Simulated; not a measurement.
A set of 12 reactions (redistribution), with CCSD(T)/CBS values in kJ/mol:

```
                                                                                         reaction      ΔE
                    `C=N[SiH](C)Cl` + `Cl[SiH2]S[SiH2]Cl` → `C[SiH](Cl)S[SiH2]Cl` + `C=N[SiH2]Cl`    -1.4
      `O[SiH](O)N[SiH](Cl)Cl` + `O[SiH](F)C[SiH3]` → `O[SiH](O)C[SiH](O)F` + `[SiH3]N[SiH](Cl)Cl`    -6.9
                    `[SiH3][O][Ge][Cl]` + `[CH3][Mg][OH]` → `[CH3][Ge][Cl]` + `[OH][Mg][O][SiH3]`   -43.3
                                `C[O][Sn][Cl]` + `F[CH2][GeH3]` → `C[O][Sn][F]` + `Cl[CH2][GeH3]`   -12.2
      `[F][GeH]([SH])[Cl]` + `[F][Sb]([SiH3])[Cl]` → `[F][Ge]([SH])([Cl])[Cl]` + `[F][SbH][SiH3]`    17.6
`[F][Sn]([F])([F])[O][SiH3]` + `C=[CH][AlH][F]` → `[F][SnH]([F])[O][SiH3]` + `C=[CH][Al]([F])[F]`  -159.4
                  `F[SiH](F)Br` + `CC(C)[O][Al]([F])[Cl]` → `F[Si](F)(F)Br` + `CC(C)[O][AlH][Cl]`    30.1
                                      `F[SiH]1C=N1` + `C[SiH2]CBr` → `BrC[SiH]1C=N1` + `C[SiH2]F`    -4.6
                             `OCB[SiH3]` + `F[SiH]([AlH2])S` → `OC[BH][AlH2]` + `F[SiH]([SiH3])S`    13.9
            `[SeH][SeH]` + `C#[C][Ge]([Cl])([Cl])[Cl]` → `[Cl][Ge]([Cl])([Cl])[SeH]` + `C#C[SeH]`    -5.1
              `P[SiH]1CS1` + `[CH3][GeH]([CH3])[SiH3]` → `[CH3][GeH]([SiH3])[PH2]` + `C[SiH]1CS1`   -23.6
                            `P[SiH]1CS1` + `C[SiH2][AlH][OH]` → `C[SiH]1CS1` + `[OH][AlH][SiH2]P`   -11.5
```

Program: an electronic-structure code. Geometries: PBE0-D4/def2-TZVP. ΔE: electronic, gas phase. CBS: MP2 limit from def2 TZ/QZ plus the TZ coupled-cluster correction, frozen cores. DFT in def2-TZVPP. B3LYP here is the variant with VWN-RPA as its local correlation; programs differ in this. Elements past krypton have def2 core potentials. For Br, Ge, Mg, Sb, Se, Sn outer-core shells are correlated without core-valence functions, which leaves a few kJ/mol of doubt a bond. Scalar relativity is left out up to krypton. One conformer a species, not always the lowest. Close contacts that the SMILES don't draw, and that count in the energies: S···Al 2.53 Å in `F[SiH]([AlH2])S`.

Task: Give the mean, mean absolute and largest difference (level minus CCSD(T)/CBS, kJ/mol) for: PBE-D4, PBE0-D4, B3LYP-D4, ωB97X-V, B2PLYP, PBE0, B3LYP, HF/def2-TZVPP, SCS-MP2/def2-TZVPP, CCSD/def2-TZVPP, HF/def2-QZVPP, SCS-MP2/def2-QZVPP, HF/CBS(def2), CCSD/CBS(def2). (An estimate is asked.)

Result: Computed: 
```json
{"level": "PBE-D4", "mean": "2.8", "mean absolute": "4.9", "largest": "16.5"}
{"level": "PBE0-D4", "mean": "1.1", "mean absolute": "3.3", "largest": "11.2"}
{"level": "B3LYP-D4", "mean": "1.2", "mean absolute": "2.8", "largest": "11.0"}
{"level": "ωB97X-V", "mean": "0.6", "mean absolute": "2.2", "largest": "5.5"}
{"level": "B2PLYP", "mean": "0.3", "mean absolute": "1.9", "largest": "5.7"}
{"level": "PBE0", "mean": "1.1", "mean absolute": "2.8", "largest": "11.1"}
{"level": "B3LYP", "mean": "1.2", "mean absolute": "2.6", "largest": "11.2"}
{"level": "HF/def2-TZVPP", "mean": "-1.0", "mean absolute": "8.1", "largest": "-20.6"}
{"level": "SCS-MP2/def2-TZVPP", "mean": "-1.0", "mean absolute": "1.6", "largest": "-9.6"}
{"level": "CCSD/def2-TZVPP", "mean": "-1.1", "mean absolute": "3.1", "largest": "-12.9"}
{"level": "HF/def2-QZVPP", "mean": "-0.9", "mean absolute": "8.1", "largest": "-21.3"}
{"level": "SCS-MP2/def2-QZVPP", "mean": "-0.7", "mean absolute": "1.2", "largest": "-3.1"}
{"level": "HF/CBS(def2)", "mean": "-0.9", "mean absolute": "8.1", "largest": "-21.4"}
{"level": "CCSD/CBS(def2)", "mean": "-0.6", "mean absolute": "1.6", "largest": "-4.7"}
```

The largest T1 diagnostic in the set is 0.017, for `C[O][Sn][F]` (customary mark 0.02).

CCSD(T)/CBS is a level of theory with its own doubt, and the functionals carry their triple-zeta basis error, so these figures describe this set and don't rank the functionals.

Wall-clock times of runs on species here (4 to 14 atoms): PBE-D4/def2-TZVPP single point (46 runs), 0.65 to 9.1 s each on 2 to 8 threads, plus one NVIDIA H100 GPU for 5 of the runs; B3LYP-D4/def2-TZVPP single point (46 runs), 0.9 to 18 s each on 2 to 8 threads, plus one NVIDIA H100 GPU for 5 of the runs; wB97X-V/def2-TZVPP single point (46 runs), 2.2 to 23 s each on 2 to 8 threads, plus one NVIDIA H100 GPU for 5 of the runs; MP2/def2-QZVPP single point (45 runs), 3.1 to 50 s each on 2 to 8 threads, plus one NVIDIA H100 GPU for 8 of the runs; PBE0-D4/def2-TZVP relaxation (46 runs), 8.5 s to 2.6 min each on 2 to 8 threads, plus one NVIDIA H100 GPU for 8 of the runs; PBE0-D4/def2-TZVP vibrational analysis (36 runs), 17 s to 3.3 min each on 2 to 8 threads, plus one NVIDIA H100 GPU for 2 of the runs. They ran on various AMD EPYC, Arm Neoverse and Intel Xeon processors (where recorded). Some hosts and some GPUs were shared, so the times are rough. The program was a development build.
